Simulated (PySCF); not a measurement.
Atoms are numbered as in `[CH3:1][C:2]([CH3:3])([CH3:4])[Se:5][SiH3:6]`; H(Xn) means a hydrogen on atom n.

Geometry: PBE0-D3(BJ)/def2-SVP; GIAO shifts from PySCF, gas phase, non-relativistic, averaged over equivalent atoms.

At KT2/pcSseg-1 (193 basis functions, 32 s wall time on 1 thread of an Arm Neoverse V2, shared host):
```
            atoms  δ (ppm)
               C2     52.0
         C1/C3/C4     36.2
              Se5      1.6
              Si6    -65.2
           H(Si6)     4.68
H(C1)/H(C3)/H(C4)     1.61
```

δ = σ(ref) − σ, references computed at the same level: 13C (σref 183.22) and 29Si (σref 361.05) and 1H (σref 31.18) against TMS; 77Se (σref 1721.33) against Me2Se.

**Question.** Predict the values at PBE0/pcSseg-1 on the same geometry.

**Answer.** 
| atoms | δ at PBE0/pcSseg-1 | change |
| --- | --- | --- |
| C2 | 48.6 | -3.4 |
| C1/C3/C4 | 35.3 | -0.9 |
| Se5 | 12.2 | +10.6 |
| Si6 | -62.0 | +3.2 |
| H(Si6) | 4.60 | -0.08 |
| H(C1)/H(C3)/H(C4) | 1.51 | -0.10 |

Referencing at the same level of theory: 13C (σ = 184.41 ppm) and 29Si (σ = 351.99 ppm) and 1H (σ = 31.27 ppm) against TMS; 77Se (σ = 1769.71 ppm) against Me2Se.

The largest change is at Se5 (selenium bonded to C, Si). Cost: 193 basis functions, 23 s wall time on 1 thread of an Arm Neoverse V2, shared host.

Relativistic effects, spin–orbit coupling among them, are left out; they matter for Se and for the light atoms bonded to it.
